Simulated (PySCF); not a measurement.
Highest harmonic wavenumber (cm⁻¹) of eight halogen compounds: PBE-D3(BJ) beside PBE0-D3(BJ), computed with PySCF for isolated molecules in the bases named; differences from unrounded values. The eight are the first of their class met in an unordered collection, after screening for sound electronic states; none was chosen by its value. Each level has its own optimised geometry.

```csv
molecule,basis,PBE0-D3(BJ),PBE-D3(BJ),difference
"C4H9Cl, SMILES CCCCCl",def2-SVP,3171,3073,-98
"2-fluoro-2-methylpropane (C4H9F), SMILES CC(C)(C)F",def2-SVP,3171,3080,-91
"C4H5Cl, SMILES C1CC(=C1)Cl",def2-SVP,3252,3160,-92
"C6H3Cl, SMILES C#C/C=C(/Cl)C#C",def2-SVP,3489,3407,-82
"(E)-1,1-difluorobut-2-ene (C4H6F2), SMILES C/C=C/C(F)F",def2-SVP,3191,3097,-94
"C₅H₄F₂, SMILES C#CC(F)(F)C=C",def2-SVP,3486,3403,-82
"SeBr₂, SMILES Br[Se]Br",def2-SVP,303,284,-19
"C4H5F, SMILES [C@H]1(CC=C1)F",def2-SVP,3245,3149,-96
```

PBE-D3(BJ) lies below PBE0-D3(BJ) in 8 and above it in 0 of the eight; the mean signed difference is -82 and the largest -98 cm⁻¹.
